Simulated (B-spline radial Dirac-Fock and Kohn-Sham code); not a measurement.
**Photoabsorption cross section of Fr⁷⁺ by shell**

System: Fr⁷⁺, [Xe] 4f14 5d10 6s2.

The run's input, task.json:

```json
{"items": [{
  "Z": 87,
  "q": 7,
  "cfg": [[1, 0, 2], [2, 0, 2], [2, 1, 6], [3, 0, 2], [3, 1, 6], [3, 2, 10], [4, 0, 2], [4, 1, 6], [4, 2, 10], [4, 3, 14], [5, 0, 2], [5, 1, 6], [5, 2, 10], [6, 0, 2]],
  "A": 223,
  "rrms": 5.6951,
  "do": ["binding", "quiet", "photo", "scan"],
  "hv": [25.4, 30.6, 47.1, 60.7, 140.0, 320.0, 382.0, 575.0, 728.0, 903.0, 988.0, 2540.0, 3090.0, 5250.0, 5930.0, 7520.0, 21400.0, 23900.0, 27300.0, 56500.0, 59600.0, 73200.0, 87700.0, 140000.0]
}]}
```

Run with: `python xray_run.py task.json out`

The computed values come from a radial B-spline solver: a relativistic central-field model (Hartree-Slater potential of the initial state, Latter tail, multipole expansion of the photon field, Dirac-Fock thresholds).

Computed thresholds (eV): K 101219.7, L1 18734.7, L2 17995.0, L3 15119.6, M1 4748.4, M2 4415.9, M3 3757.3, M4 3225.7, M5 3090.5, N1 1249.9, N2 1102.4, N3 934.3, N4 696.5, N5 665.2, N6 351.8, N7 344.4, O1 328.4, O2 271.9, O3 236.0, O4 151.2, O5 146.1, P1 105.7.

```
photon energy (eV)  total (b)  K (%)  L (%)  M (%)  N (%)  O (%)  P (%)
               140      46420      –      –      –      –      –  100.0
               320     449400      –      –      –      –   95.7    4.3
               382  3.849e+06      –      –      –   88.2   11.4    0.4
               575  4.107e+06      –      –      –   91.7    8.1    0.2
               728  3.497e+06      –      –      –   92.2    7.7    0.2
               903  2.474e+06      –      –      –   91.4    8.4    0.2
               988  2.268e+06      –      –      –   91.7    8.2    0.2
              2540     342800      –      –      –   87.9   11.8    0.3
              3090     219900      –      –      –   87.0   12.7    0.3
              5250     277800      –      –   77.3   19.3    3.3    0.1
              5930     206000      –      –   77.2   19.3    3.4    0.1
              7520     113800      –      –   77.0   19.3    3.6    0.1
             21400      30100      –   74.7   19.3    4.9    1.0    0.1
             23900      22670      –   74.9   19.1    4.9    1.0    0.1
             27300      16060      –   75.2   18.9    4.8    1.0    0.1
             56500       2320      –   75.8   18.3    4.7    1.1    0.1
             59600       2008      –   75.8   18.3    4.7    1.1    0.1
             73200       1149      –   75.9   18.2    4.7    1.1    0.1
             87700      702.1      –   75.9   18.2    4.7    1.1    0.1
            140000      915.7   78.6   16.2    3.9    1.0    0.2    0.0
```

Run: 5.7 s of CPU time on 1 thread of Neoverse-V1 (shared host), peak memory 0.40 GiB.
